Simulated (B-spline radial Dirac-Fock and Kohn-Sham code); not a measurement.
# Compton profile of Bh⁵⁺

System: the Bh⁵⁺ ion, [Rn] 5f14 6d2 (predicted ground configuration).

Input of the calculation (task.json; shells as n, l, electrons):

```json
{"items": [{
  "Z": 107,
  "q": 5,
  "cfg": [[1, 0, 2], [2, 0, 2], [2, 1, 6], [3, 0, 2], [3, 1, 6], [3, 2, 10], [4, 0, 2], [4, 1, 6], [4, 2, 10], [4, 3, 14], [5, 0, 2], [5, 1, 6], [5, 2, 10], [5, 3, 14], [6, 0, 2], [6, 1, 6], [6, 2, 2]],
  "A": 270,
  "rrms": 5.9733,
  "do": ["scatter"],
  "s": [0.0, 0.05, 0.1, 0.15, 0.2, 0.25, 0.3, 0.35, 0.4, 0.45, 0.5, 0.6, 0.7, 0.8, 0.9, 1.0, 1.1, 1.2, 1.4, 1.6, 1.8, 2.0, 2.5, 3.0, 3.5, 4.0, 5.0, 6.0],
  "pz": [0, 0.1, 0.14, 0.2, 0.27, 0.38, 0.53, 0.74, 1.0, 1.5, 2.0, 2.8, 4.0, 5.5, 7.7, 11.0, 15.0, 21.0, 30.0, 41.0, 58.0],
  "hv_scatter": [5000, 8047.8, 10000, 17479.3, 30000, 50000, 100000, 200000]
}]}
```

Command: `python xray_run.py task.json out`

Model: the impulse approximation on configuration-average Dirac-Fock orbitals. Program: a radial B-spline solver. pz is in atomic units of momentum; subshell profiles are per electron, for a selection of subshells; open shells are spread over both j values by their weights.

```
  pz  J total   J 4d5/2   J 5s1/2   J 5f7/2   J 6d5/2
   0    8.898    0.0480     0.172     0.109     0.300
 0.2    8.870    0.0480     0.171     0.109     0.300
0.27    8.846    0.0480     0.170     0.109     0.300
0.38    8.792    0.0480     0.168     0.109     0.300
0.53    8.679    0.0480     0.164     0.109     0.298
0.74    8.432    0.0480     0.157     0.109     0.289
   1    7.980    0.0480     0.145     0.109     0.259
 1.5    6.887    0.0480     0.118     0.108     0.153
   2    5.965    0.0480    0.0883     0.105    0.0618
 2.8    5.020    0.0478    0.0498    0.0909    0.0116
   4    3.782    0.0470    0.0235    0.0581   0.00748
 5.5    2.549    0.0435    0.0203    0.0245   0.00397
 7.7    1.732    0.0329    0.0136   0.00520  0.000799
  11    1.134    0.0144   0.00340   0.00204  0.000574
  15   0.6851   0.00386   0.00269   0.00168  0.000203
  21   0.3622   0.00218  0.000832  0.000619  5.20e-05
  30   0.1663   0.00149  0.000271  9.60e-05  4.06e-05
  41  0.07761  0.000483  0.000170  1.07e-05  1.42e-05
  58  0.03082  7.04e-05  2.64e-05    < 1e-6  2.10e-06
```

J(0) = 8.898. The 6p3/2 subshell gives the largest part, 14 %.

Mean momentum ⟨p⟩ by subshell (a.u.): 1s1/2 155, 2s1/2 54.8, 2p1/2 70.1, 2p3/2 49.5, 3s1/2 26.1, 3p1/2 30.9, 3p3/2 24.8, 3d3/2 29.8, 3d5/2 28.3, 4s1/2 14.0, 4p1/2 15.8, 4p3/2 13.4, 4d3/2 15.2, 4d5/2 14.5, 4f5/2 16.2, 4f7/2 15.9, 5s1/2 7.44, 5p1/2 8.06, 5p3/2 6.87, 5d3/2 7.17, 5d5/2 6.86, 5f5/2 6.31, 5f7/2 6.15, 6s1/2 3.35, 6p1/2 3.48, 6p3/2 2.81, 6d3/2 2.49, 6d5/2 2.37.
